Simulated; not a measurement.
The numbers below are computed, except where a source is named.
Question: These are the eigenvalues of the occupied orbitals of an atom or ion with whole-number occupations (eV). Level of theory: Dirac Kohn-Sham, PBEsol, spin-unpolarised, spherical densities, point nucleus (a radial shooting solver on a logarithmic mesh with Libxc functionals).

| orbital | eigenvalue |
|---|---|
| 1s1/2 | -98422.65 |
| 2s1/2 | -17904.49 |
| 2p1/2 | -17223.19 |
| 2p3/2 | -14472.92 |
| 3s1/2 | -4389.853 |
| 3p1/2 | -4081.644 |
| 3p3/2 | -3459.629 |
| 3d3/2 | -2960.773 |
| 3d5/2 | -2830.569 |
| 4s1/2 | -1045.830 |
| 4p1/2 | -910.2032 |
| 4p3/2 | -753.7561 |
| 4d3/2 | -534.7209 |
| 4d5/2 | -505.5865 |
| 4f5/2 | -219.5714 |
| 4f7/2 | -212.5305 |
| 5s1/2 | -200.7025 |
| 5p1/2 | -151.5674 |
| 5p3/2 | -118.7792 |
| 5d3/2 | -48.5560 |
| 5d5/2 | -44.1308 |
| 6s1/2 | -21.7706 |
| 6p1/2 | -10.3855 |
| 6p3/2 | -6.8053 |

Which element is it, and in what charge state? The configuration may be excited. Open shells, if any, fill j = l - 1/2 first.

Answer: Z = 86, radon, charge 0: Rn in [Rn]. The list shows which subshells hold electrons but not how many an open one holds; the 1s level, -3617 hartree, gives Z - s = 85.1 by -(Z - s)^2/2, which with screening and relativity narrows Z to a few neighbours, and the depths of the outer levels then fix element, charge and occupations together.

Time and hardware: the run behind this took 0.23 s of wall time on one thread (processor not recorded).
